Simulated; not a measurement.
Reactions of `C[SiH2][Al]([CH3])[Cl]`.

Computed with an electronic-structure code on PBE0-D4/def2-TZVP structures; ΔE is electronic, products minus reactants. CCSD(T)/CBS is the MP2 limit (def2-TZVPP, def2-QZVPP) plus CCSD(T) − MP2 in def2-TZVPP, frozen cores. This one scheme is used for every species. def2 core potentials past Kr. For Ge, I outer-core shells are correlated without core-valence functions, which leaves a few kJ/mol of doubt a bond. Scalar relativity is left out up to krypton. One conformer a species, not always the lowest.

Question: Order these by ΔE at CCSD(T)/CBS, lowest first. (Best estimate.)
A. `C[SiH2][Al]([CH3])[Cl]` + `CNB(F)S` → `C[NH][Al]([CH3])[Cl]` + `C[SiH2]B(F)S`
B. `C[SiH2][Al]([CH3])[Cl]` + `[BH2][AlH][OH]` → `[BH2][AlH][O][SiH2]C` + `[CH3][AlH][Cl]`
C. `C[SiH2][Al]([CH3])[Cl]` + `NCF` → `C[SiH2]C(N)F` + `[CH3][AlH][Cl]`
D. `C[SiH2][Al]([CH3])[Cl]` + `O=C/C=C\O` → `[CH3][Al-]1([Cl])[O]C=CC=[O+]1` + `C[SiH3]`
E. `C[SiH2][Al]([CH3])[Cl]` + `[NH2][GeH3]` → `C[SiH2][NH][GeH3]` + `[CH3][AlH][Cl]`
F. `C[SiH2][Al]([CH3])[Cl]` + H₂ → `[CH3][AlH][SiH2]C` + HCl
G. `C[SiH2][Al]([CH3])[Cl]` + HI → `[CH3][Al]([Cl])[I]` + `C[SiH3]`
H. `C[SiH2][Al]([CH3])[Cl]` → `[CH3][Al]([CH3])[Cl]` + `[SiH2]`

Answer: D (-2.76 eV), G (-1.66 eV), B (-1.16 eV), E (-0.61 eV), C (+0.27 eV), A (+0.41 eV), F (+1.66 eV), H (+2.39 eV).

Largest T1 diagnostic: 0.018, for `O=C/C=C\O`.

Wall times of runs on species here (2 to 14 atoms): CCSD(T)/def2-QZVPP single point (4 runs), 0.15 to 2.6 s each on 2 threads; PBE0-D4/def2-TZVP vibrational analysis (17 runs), 0.15 s to 3.3 min each on 2 to 4 threads, plus one NVIDIA H100 GPU for one of the runs. They ran on various AMD EPYC and Arm Neoverse processors (where recorded). Some hosts and some GPUs were shared, so the times are rough. The program was a development build.
